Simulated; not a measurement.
Born–Oppenheimer molecular dynamics of CH4Cl2Si (8 atoms, charge 0, multiplicity 1). It starts at the highest image of a converged band, a first-order saddle point between two minima.

These are results of RKS PBE-D4/def2-SVP, not measurements.

```
ensemble                      : NVE (velocity Verlet)
time step                     : 0.5 fs
steps asked                   : 200
starting velocities drawn for : 100 K
seed                          : 3001
```

First frame:

```xyz
8
Properties=species:S:1:pos:R:3
Si -0.561 -0.097 0.427
H 0.935 -0.123 1.356
Cl 2.144 0.293 0.607
C -0.894 1.474 -0.577
H -1.980 1.534 -0.804
H -0.602 2.374 0.002
H -0.344 1.458 -1.539
Cl -0.820 -1.640 -0.973
```

**Question.** What does the run give?

**Answer.** The run went to its last step.

```json
{"steps done": "200", "time covered": "100 fs", "mean temperature over the second half": "54 K", "spread of the potential energy over the second half": "0.8 meV per atom", "mean potential energy of the second half above the start": "4.5 meV per atom"}
```

The conserved energy stayed within 0.071 meV per atom of its start (net change 0.037 meV per atom), so the integration is sound. A run of 0.1 ps of so small a system gives no equilibrium averages. The orbitals stay closed-shell, which can raise the energy where a bond breaks towards radicals; this wasn't checked here.

**Question.** What happens to the structure?

**Answer.** Between its relaxed ends the band would form H2–Cl3 and break Si1–H2, Si1–Cl3. These pairs go: H2–Cl3 1.48 → 1.34 Å, Si1–H2 1.76 → 2.12 Å, Si1–Cl3 2.74 → 3.09 Å. In the last frame they stand as after the step (other bonds may differ from the relaxed reactants and products). It ends as CH3ClSi + ClH. Pairs count as bonded within 1.25 times the sum of covalent radii (0.12 Å more for H–H). Another seed would give other details.

**Question.** How do temperature and energy run in time?

**Answer.** 
| time (fs) | T (K) | potential energy less start (eV) | conserved less start (meV/atom) |
| --- | --- | --- | --- |
| 0 | 100 | 0.000 | 0.00 |
| 8 | 40 | 0.047 | 0.07 |
| 16 | 72 | 0.022 | 0.01 |
| 24 | 71 | 0.023 | 0.06 |
| 32 | 75 | 0.020 | 0.03 |
| 40 | 60 | 0.031 | 0.04 |
| 48 | 68 | 0.025 | 0.03 |
| 56 | 65 | 0.028 | 0.02 |
| 64 | 44 | 0.044 | 0.04 |
| 72 | 66 | 0.027 | 0.03 |
| 80 | 47 | 0.041 | 0.04 |
| 88 | 39 | 0.048 | 0.04 |
| 96 | 57 | 0.034 | 0.03 |

Run time: 4.6 min on 2 threads of Arm Neoverse V2, with other jobs on the host, peak memory 0.12 GiB.
